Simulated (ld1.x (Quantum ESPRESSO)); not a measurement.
Plane-wave convergence, TM potential for Ni (Z = 28)

nickel (Ni), norm-conserving Troullier–Martins (Kleinman–Bylander form), made with ld1.x (Quantum ESPRESSO) 7.5 (Wu–Cohen, scalar-relativistic). Core [Ar], reference 3d8 4s2 4p0. Waves: 4p (bound, empty): rc 2.60 bohr; 3d (bound): rc 1.05 bohr; 4s (bound): rc 2.10 bohr. Local part: the s channel. Core correction: none.

The pseudo-atom Hamiltonian at the reference potential is diagonalised in spherical Bessel functions j_l(qr) that vanish at 20 bohr, with q² up to the cutoff. All-electron valence levels (Ry): 4p -0.0865, 3d -0.6547, 4s -0.4174.

Task: How do the lowest levels (Ry) of each channel move with the cutoff, and are there ghosts?

Result:

```tsv
cutoff (Ry)	p #1	p #2	d #1	d #2	s #1	f #1	f #2	Σ f·Δε (mRy)
8	-0.0858	0.0496	0.0640	0.1505	-0.4116	0.1134	0.2409	5760.8
18	-0.0865	0.0494	0.0640	0.1505	-0.4157	0.1134	0.2409	5752.7
35	-0.0865	0.0494	0.0639	0.1501	-0.4173	0.1134	0.2409	5748.8
55	-0.0865	0.0494	0.0636	0.1483	-0.4174	0.1134	0.2409	5746.4
90	-0.0865	0.0494	-0.0507	0.0682	-0.4174	0.1134	0.2409	4831.6
140	-0.0865	0.0494	-0.6035	0.0651	-0.4174	0.1134	0.2409	409.3
230	-0.0865	0.0494	-0.6544	0.0650	-0.4174	0.1134	0.2409	2.0
400	-0.0865	0.0494	-0.6547	0.0650	-0.4174	0.1134	0.2409	0.0
```

Result: no extra level below or beside the all-electron valence levels (p, d, s, f tested); 10 mRy is reached at 200 Ry and 1 mRy at over 300 Ry.

Its largest configuration-test error is -435 meV.

Time and hardware: the run behind this took 2.6 s (wall time) on one thread (processor not recorded).
